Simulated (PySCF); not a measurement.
La(III) with different ligands

Computed with PySCF 2.14.0, r2SCAN, def2-SVP on the ligands, density fitting, scalar-relativistic core potentials, no spin-orbit coupling, vacuum. The metal has lcecp-1-SVP with ECP46. Each complex is relaxed within the symmetry of a template of the same shape. Distances are means of the shortest metal–ligand contacts, charges and spins Mulliken's; removal energies are rigid, with the ligand's formal charge and no counterpoise, so too large; for an anion taken off a cation in vacuum most of it is the attraction of opposite charges, and multiply charged cations can part far more cheaply with an electron moved from ligand to metal. lcecp potentials hold a fixed number of 4f electrons in the core, out of states, spins and gaps.

| complex | point group | M–first ligand (Å) | charge on M (e) | dipole (D) | removal of one first-named ligand (eV) | unstable modes (below −25 cm⁻¹) |
| --- | --- | --- | --- | --- | --- | --- |
| La(NO2)3 | D3h | 2.485 | 1.36 | 0.00 | 9.25 | not given |
| La(CN)3 | C3v | 2.480 | 1.45 | 4.86 | 8.32 | not given |
| La(CH3)3 | C3 | 2.491 | 1.13 | 4.87 | 8.94 | not given |

A further member has point group D3h, M–first ligand (Å) 2.946, charge on M (e) 1.17, dipole (D) 0.00, removal of one first-named ligand (eV) 7.69. Which complex is it?

La(HCS2)3. This is one of several that fit.

Moved off a saddle point of the template and relaxed again: La(CN)3, La(CH3)3. One start shape was tried for each, so a minimum needn't be the lowest isomer.

Run times: 12 timed runs behind this (inputs of 7 to 13 atoms) took 2.4 s to 5.6 min of wall time each (median 91 s), on 2 to 4 threads of various AMD EPYC, Arm Neoverse and Intel Xeon processors. The hosts were shared, so the times are rough.
